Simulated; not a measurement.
Values are calculated unless marked as measured or tabulated.
Species: No IV. Configuration: [Rn] 5f12 6f1 (not the ground configuration).

Code: a radial shooting solver on a logarithmic mesh with Libxc functionals. Model: scalar-relativistic Kohn-Sham, OLYP, spin-polarised, spherical densities, finite nucleus; open shells are filled with parallel spins first (spin-orbit coupling, left out, can overturn this in heavy ions); Fermi nuclear charge, rms radius 5.9 fm (estimated from 0.836 A^(1/3) + 0.57 fm).

Energy parts (hartree):
| part | energy |
|---|---|
| total | -36549.9979 |
| kinetic | 45164.0924 |
| electron-nucleus | -94395.7099 |
| Hartree | 13263.1796 |
| exchange-correlation | -581.5600 |

Orbitals (lengths in bohr, moments of r in powers of bohr; <r^-3> diverges for s and p1/2; r(90%) holds 90 % of the orbital's charge):
orbital  occ.  eigenvalue (hartree)      <r^2>  <r^-3>      <r>  r(90%)
1s up       1             -5511.086  0.0001928       -  0.01162  0.0218
1s down     1             -5511.086  0.0001928       -  0.01162  0.0218
2s up       1             -1075.482   0.002838       -  0.04870  0.0765
2s down     1             -1075.482   0.002838       -  0.04870  0.0765
2p up       3             -856.6585   0.002706   74700  0.04691  0.0770
2p down     3             -856.6578   0.002706   74700  0.04691  0.0770
3s up       1             -281.3768    0.01824       -   0.1261   0.186
3s down     1             -281.3638    0.01824       -   0.1261   0.186
3p up       3             -222.0067    0.02051   18890   0.1328   0.199
3p down     3             -221.9927    0.02051   18890   0.1328   0.199
3d up       5             -178.5488    0.01726    1887   0.1216   0.188
3d down     5             -178.5374    0.01726    1887   0.1216   0.188
4s up       1             -76.89817    0.08238       -   0.2702   0.386
4s down     1             -76.88924    0.08238       -   0.2702   0.386
4p up       3             -57.58312    0.09934    5246   0.2958   0.426
4p down     3             -57.57525    0.09933    5245   0.2958   0.426
4d up       5             -41.01698     0.1072   487.2   0.3055   0.450
4d down     5             -41.00805     0.1072   487.2   0.3054   0.450
4f up       7             -24.47452     0.1003   113.1   0.2942   0.450
4f down     7             -24.46119     0.1003   113.1   0.2942   0.450
5s up       1             -19.01593     0.3321       -   0.5450   0.767
5s down     1             -18.97720     0.3317       -   0.5447   0.767
5p up       3             -12.77218     0.4315    1382   0.6201   0.880
5p down     3             -12.72496     0.4309    1385   0.6197   0.879
5d up       5              -7.02885     0.5758   108.8   0.7124    1.03
5d down     5              -6.97623     0.5754   109.0   0.7121    1.03
5f up       7              -1.77194      1.115   14.69   0.9679    1.51
5f down     5              -1.72164      1.132   14.60   0.9735    1.52
6s up       1              -3.84336      1.538       -    1.175    1.66
6s down     1              -3.80014      1.547       -    1.178    1.67
6p up       3              -2.32698      2.366   232.2    1.454    2.08
6p down     3              -2.29772      2.401   228.0    1.464    2.10
6f up       1              -0.43068      21.64  0.3779    4.405    6.35

The highest occupied level is 6f up at -11.719 eV. Spin moment in Bohr magnetons: 3. The spin density at the nucleus is -6.54 e/bohr^3 (1s -0.01, 2s -2.66, 3s -14.46, 4s 11.78, 5s -39.23, 6s 38.04). Summed over all electrons, <r^2> = 65.09 bohr^2, which gives a Langevin (diamagnetic) susceptibility term of -51.5 x 10^-6 cm^3/mol.

The run behind this took 0.35 s on one thread of Arm Neoverse V2. The host was shared with other jobs.
